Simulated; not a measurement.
Values are calculated unless marked as measured or tabulated.
All-electron atom: Rn4+ in [Hg] 6p2 (the NIST ground configuration). Level of theory: scalar-relativistic Kohn-Sham, r2SCAN, spin-unpolarised, spherical densities, finite nucleus; meta-GGA in the generalised Kohn-Sham scheme; Fermi nuclear charge, rms radius 5.6915 fm (a radial shooting solver on a logarithmic mesh with Libxc functionals).

Normalised radial functions P(r) = r R(r), r in bohr:

```
   r/bohr * 4f, o 6s (the largest magnitude, 1.61, reaches the edge; | marks zero, & curves that meet)
0.0007859                             *o
 0.001057                             *o
 0.001421                             *o
  0.00191                             *o
 0.002568                             *o
 0.003453                             * o
 0.004642                             * o
 0.006241                             * o
 0.008391                             * o
  0.01128                             *o
  0.01517                             &
  0.02039                            o*
  0.02742                           o *
  0.03686                          o  *
  0.04956                           o |*
  0.06663                             o *
  0.08958                             | o  *
   0.1204                             |   o    *
   0.1619                             | o             *
   0.2177                          o  |                      *
   0.2927                       o     |                          *
   0.3935                            o|                         *
   0.5291                             |      o           *
   0.7113                             |      o   *
   0.9564                           o |    *
    1.286                o            |*
    1.729              o              *
    2.324                   o         *
    3.125                         o   *
    4.201                            o*
    5.648                             &
```

4f: eigenvalue -262.95 eV, 0 radial nodes, <r> = 0.407 bohr, 90 % of the charge inside 0.638 bohr. 6s: eigenvalue -62.392 eV, 5 radial nodes at r = 0.0173, 0.0702, 0.180, 0.402, 0.903 bohr, <r> = 1.75 bohr, 90 % of the charge inside 2.48 bohr.

Run time: the calculation behind this needed 0.21 s on one thread (processor not recorded).
